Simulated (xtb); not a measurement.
C₂H₆N, charge -1, singlet, geometry from GFN2-xTB.

xtb was given this input:
```
$ xtb mol.xyz --gfn 0 --chrg -1 --gbsa acetonitrile --json

# file mol.xyz
9

C      1.17379428    -0.29888506    -0.03064780
C     -0.00061861     0.69049820    -0.11946954
N     -1.28175622    -0.07360499     0.01875596
H      2.13180660     0.23713849     0.01082447
H      1.16758703    -1.00712786     0.84854650
H      1.20574491    -0.94467985    -0.92468513
H      0.04801484     1.28923134     0.84658688
H     -1.25328855    -0.75326842     0.80694167
H     -1.36662521    -0.65573752    -0.81880195
```

### Question
What does this run give for the total energy, HOMO-LUMO gap, partial charges in atom order?

### Answer

```yaml
total_energy: -11.9534 Eh
HOMO-LUMO gap: 5.74 eV
partial_charges_in_atom_order: C1 -0.25, C2 0.10, N3 -1.41, H4 -0.05, H5 -0.02, H6 -0.03, H7 -0.02, H8 0.34, H9 0.34
```
